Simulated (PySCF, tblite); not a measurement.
Isomers of C5H5O3 (doublet state), one GFN2-xTB conformer each. Single-point energies are computed at B3LYP/pcH-1 (PySCF, gas phase, no added dispersion term), electronic only. GFN2-xTB treats the open shell by occupation alone, and not every SCF solution was tested for stability.

Task: Rank them by B3LYP/pcH-1 energy, lowest first (kcal/mol).
A. `[CH3:1][O:2][C:3]1=[C:4][O:5][C:6](=[O:7])[CH2:8]1` (doublet state) with C1–O2–C3–C4 -146°
B. `[CH2:1][O:2][C:3]1=[CH:4][O:5][CH:6]=[CH:7][O:8]1` (doublet state) with H–C1–O2–C3 0° and 180°, C1–O2–C3–C4 180°
C. `[CH3:1][O:2][C:3]1=[CH:4][O:5][CH:6]=[C:7][O:8]1` (doublet state) with C1–O2–C3–C4 -165°, C3–C4–O5–C6 17°, C4–O5–C6–C7 -27°, C6–C7–O8–C3 17°, O2–C3–O8–C7 154°
D. `[CH3:1][CH:2][C:3](=[C:4]=[O:5])[O:6][CH:7]=[O:8]` (doublet state) with C1–C2–C3–C4 3°, C2–C3–O6–C7 -58°, C3–O6–C7–O8 -2°
E. `[CH2:1][O:2][C@@H:3]1[CH:4]=[CH:5][C:6](=[O:7])[O:8]1` (doublet state) with H–C1–O2–C3 3° and -157°, C1–O2–C3–C4 175°

Result: E (0.0), D (2.5), A (31.0), B (43.9), C (57.8).

Neighbours under 5.0 kcal/mol apart ([CH2]O[C@@H]1C=CC(=O)O1 and C[CH]C(=C=O)OC=O) can change places with a better method, another conformer or zero-point energy. GFN2-xTB itself gives, in the same order: 0.0, 3.0, 10.9, 13.4, 21.1. Both levels put the same isomer lowest; measured from each level's own lowest isomer, the values differ by up to 36.7 kcal/mol (COC1=COC=[C]O1: 21.1 against 57.8).

Task: What happens when harmonic zero-point energies from GFN2-xTB frequencies are added?

Result: 
```json
{"SMILES": "[CH2]O[C@@H]1C=CC(=O)O1", "ZPE (kcal/mol)": "55.4", "electronic (kcal/mol)": "0.0", "with ZPE (kcal/mol)": "0.0"}
{"SMILES": "C[CH]C(=C=O)OC=O", "ZPE (kcal/mol)": "55.0", "electronic (kcal/mol)": "2.5", "with ZPE (kcal/mol)": "2.1"}
{"SMILES": "COC1=[C]OC(=O)C1", "ZPE (kcal/mol)": "56.4", "electronic (kcal/mol)": "31.0", "with ZPE (kcal/mol)": "31.9"}
{"SMILES": "[CH2]OC1=COC=CO1", "ZPE (kcal/mol)": "54.8", "electronic (kcal/mol)": "43.9", "with ZPE (kcal/mol)": "43.3"}
{"SMILES": "COC1=COC=[C]O1", "ZPE (kcal/mol)": "56.2", "electronic (kcal/mol)": "57.8", "with ZPE (kcal/mol)": "58.6"}
```

The zero-point energies span 1.6 kcal/mol. The order is unchanged.

Task: As an exercise, what shares would exp(−E/RT) give at 1000 K from these electronic energies alone (no entropy, no degeneracies)?

Result: RT = 1.987 kcal/mol: [CH2]O[C@@H]1C=CC(=O)O1 77.7 %, C[CH]C(=C=O)OC=O 22.3 %, COC1=[C]OC(=O)C1 under 0.1 %, [CH2]OC1=COC=CO1 under 0.1 %, COC1=COC=[C]O1 under 0.1 %.

Wall time of the runs with 13 atoms in the input: PySCF (5 runs), 47 to 58 s each. They ran on one thread of Arm Neoverse V1 or Arm Neoverse V2. The times give a sense of scale. The hosts were shared with other jobs, which can slow a run.
